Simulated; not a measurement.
Results of a calculation; reference values are marked as such.
Ionisation of the lawrencium ion Lr+, [Rn] 5f14 7s2, to [Rn] 5f14 7s1 as the strength of local exchange is varied. Level of theory: Dirac Kohn-Sham, Slater X-alpha exchange (alpha = 2/3 is LDA exchange), no correlation, spin-unpolarised, spherical densities, finite nucleus; Fermi nuclear charge, rms radius 5.95 fm (estimated from 0.836 A^(1/3) + 0.57 fm) (a radial shooting solver on a logarithmic mesh with Libxc functionals).

alpha  E(Lr+) (hartree)  exchange (hartree)  IE (eV)  -e of the level emptied (eV)  <r> of it (bohr)
0.615       -37653.2687           -520.2156   13.678                10.326 (7s1/2)             3.243
0.667       -37697.2818           -564.9020   14.063                10.695 (7s1/2)             3.207
0.686       -37713.3771           -581.2568   14.205                10.831 (7s1/2)             3.195
0.741       -37760.0098           -628.6814   14.620                11.231 (7s1/2)             3.159
0.771       -37785.4716           -654.6006   14.849                11.452 (7s1/2)             3.140
0.801       -37810.9515           -680.5559   15.080                11.675 (7s1/2)             3.121
0.868       -37867.9221           -738.6531   15.600                12.179 (7s1/2)             3.079
0.947       -37935.2126           -807.3869   16.225                12.787 (7s1/2)             3.032

NIST Atomic Spectra Database: 14.54 +/- 0.04 eV (theoretical). The Delta-SCF value meets it near alpha = 0.73. Spin polarisation and multiplet splitting are left out, so open shells lie too high by an amount that depends on their filling.

Beside tabulated values, note that spin-unpolarised runs miss the spin-polarisation part of the exchange energy of open shells.

Run times: 16 timed runs behind this took 0.2 to 0.21 s of wall time each (median 0.21 s), on one thread (processor not recorded).
